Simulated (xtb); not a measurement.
xtb input (GFN-FF):

```bash
xtb mol.xyz --gfnff --opt tight --chrg 0 --uhf 0
```
mol.xyz:
```
2

Ca    -0.00000000    -0.00000000    -1.03020627
S      0.00000000     0.00000000     1.28775783
```

End of the output:

```
         :::::::::::::::::::::::::::::::::::::::::::::::::::::
         ::                     SUMMARY                     ::
         :::::::::::::::::::::::::::::::::::::::::::::::::::::
         :: total energy              -0.136197865189 Eh    ::
         :: gradient norm              0.000057588502 Eh/a0 ::
         ::.................................................::
         :: bond energy               -0.071197707644 Eh    ::
         :: angle energy               0.000000000000 Eh    ::
         :: torsion energy             0.000000000000 Eh    ::
         :: repulsion energy           0.002365539567 Eh    ::
         :: electrostat energy        -0.066462812163 Eh    ::
         :: dispersion energy         -0.000902884948 Eh    ::
         :: HB energy                  0.000000000000 Eh    ::
         :: XB energy                  0.000000000000 Eh    ::
         :: bonded atm energy          0.000000000000 Eh    ::
         :: external energy            0.000000000000 Eh    ::
         :: add. restraining           0.000000000000 Eh    ::
         :: total charge              -0.000000000000 e     ::
         :::::::::::::::::::::::::::::::::::::::::::::::::::::

           -------------------------------------------------
          |                Property Printout                |
           -------------------------------------------------

molecular dipole:
                 x           y           z       tot (Debye)
 q only:        0.000       0.000      -1.589       4.038
           -------------------------------------------------
          |                Geometry Summary                 |
           -------------------------------------------------

      molecular mass/u    :       72.1428099
   center of mass at/Å    :        0.0000000       0.0000000      -0.0019546
  moments of inertia/u·Å² :        0.0000000E+00   0.9870187E+02   0.9870187E+02
rotational constants/cm⁻¹ :             Infinity   0.1707934E+00   0.1707934E+00

 * 1 selected distances

     #   Z          #   Z                                           value/Å
     0   0          0   0                                         0.0000000 (max)

 * 0 distinct bonds (by element types)

   Z      Z             #   av. dist./Å        max./Å        min./Å

optimized geometry written to: xtbopt.xyz

           -------------------------------------------------
          | TOTAL ENERGY               -0.136197865189 Eh   |
          | GRADIENT NORM               0.000057588502 Eh/α |
           -------------------------------------------------
########################################################################
[WARNING] Runtime exception occurred
-1- gfnff_setup: Could not read topology file.
########################################################################

------------------------------------------------------------------------
------------------------------------------------------------------------
 total:
 SCF:
 ANC optimizer:
```
